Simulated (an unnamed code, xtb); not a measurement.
One start relaxed at several levels (xtb for GFN2-xTB, else the unnamed code in def2-TZVP; correlated levels with the program's default frozen cores; the unnamed code runs restricted): Al2H2O2, drawn as [O]=[Al][O][AlH2].

```xyz
6

Al     0.1156     1.1463    -1.4677
O      0.8834    -0.2744    -0.5541
Al     0.0881    -0.9167     0.9943
O     -0.5794     2.4311    -2.2936
H     -1.2555    -0.2470     1.5393
H      0.7477    -2.1393     1.7819
```
Charge 0, spin multiplicity 1.

MP2 started from a stationary point reached with PBE0/def2-TZVP. Bonds are judged by distance (1.2 times the sum of covalent radii, 1.32 for bridging hydrogen, 1.5 where pieces are held stiffly; atoms across a flat four-ring of two O, N, S or halogen bridges, and doubly bridged s-block atoms, are not joined).

```csv
level,first stationary point,lowering from it (kcal/mol),final structure,point group,Al–O bonds (Å),Al–H bonds (Å),lowest mode (cm⁻¹),"rough cost (core-s, shared machine)"
GFN2-xTB,minimum,0.0,same bonds,C2v,1.567 to 1.693,1.533,113,-
PBE,minimum,0.0,same bonds,C2v,1.617 to 1.713,1.587,52,100
PBE0,minimum,0.0,same bonds,C2v,1.596 to 1.698,1.577,61,200
MP2,minimum,0.0,same bonds,C2v,1.621 to 1.708,1.569,59,400 (from a pre-relaxed start)
```

GFN2-xTB: Another start of this set ends 7.44 kcal/mol lower at this level ([OH][AlH][O][Al]; Cs).
PBE: Another start of this set ends 49.3 kcal/mol lower at this level ([O]1[AlH][O][AlH]1; D2h).
PBE0: Another start of this set ends 54.1 kcal/mol lower at this level ([O]1[AlH][O][AlH]1; D2h).
MP2: Another start of this set ends 49.5 kcal/mol lower at this level ([O]1[AlH][O][AlH]1; D2h).
